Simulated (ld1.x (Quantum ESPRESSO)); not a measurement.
**Transferability test, PAW potential for ytterbium**

ytterbium (Yb), PAW, made with ld1.x (Quantum ESPRESSO) 7.5 (PBE, non-relativistic). Core [Kr] 4d10 4f13, reference 5s2 5p6 5d1 6s0 6p0 (charge +2). Waves: 5s (bound): rcut 1.70, rcutus 2.30 bohr; 6s (bound, empty): rcut 1.70, rcutus 2.30 bohr; 5p (bound): rcut 2.25, rcutus 2.80 bohr; 6p (bound, empty): rcut 2.25, rcutus 2.80 bohr; 5d (bound): rcut 2.20, rcutus 2.85 bohr; 5d channel at 0.75 Ry: rcut 2.20, rcutus 2.85 bohr. Local part: all-electron potential smoothed inside 2.15 bohr (lloc = -1). Core correction: a·sin(br)/r model core, default radius (core density twice the valence density). Augmentation charge: BESSEL, radius 1.85 bohr.

Energies are relative to the spin-unpolarised reference configuration 5s2 5p6 5d1 6s0 6p0; without spin polarisation the order of configurations can differ from experiment.

Its overlap operator is not positive definite in a basis up to 400 Ry (lowest eigenvalue d -407.84), so the file is unfit for use: the generalised eigenproblem breaks down once the basis is large enough, and its test numbers describe a broken file.

```json
{"valence configuration": "5s2 5p6 5d1 6s2 6p0", "charge": "0", "ΔE all-electron (eV)": "-18.564", "error AE − PS (meV)": "-12"}
{"valence configuration": "5s2 5p6 5d1 6s1 6p0", "charge": "+1", "ΔE all-electron (eV)": "-11.998", "error AE − PS (meV)": "-5.2"}
{"valence configuration": "5s2 5p6 5d0 6s0 6p0", "charge": "+3", "ΔE all-electron (eV)": "20.590", "error AE − PS (meV)": "-49"}
{"valence configuration": "5s2 5p6 5d1 6s1.5 6p0", "charge": "+0.5", "ΔE all-electron (eV)": "-15.923", "error AE − PS (meV)": "-9.0"}
{"valence configuration": "5s2 5p6 5d0 6s2 6p1", "charge": "0", "ΔE all-electron (eV)": "-16.566", "error AE − PS (meV)": "+5.5"}
{"valence configuration": "5s1 5p6 5d1 6s2 6p0", "charge": "+1", "ΔE all-electron (eV)": "37.088", "error AE − PS (meV)": "-271"}
{"valence configuration": "5s2 5p6 5d0 6s2 6p0", "charge": "+1", "ΔE all-electron (eV)": "-12.095", "error AE − PS (meV)": "+7.9"}
```

The ghost test of this file was not conclusive.

Cost: the calculation behind this took 2.8 s of wall time on one thread (processor not recorded).
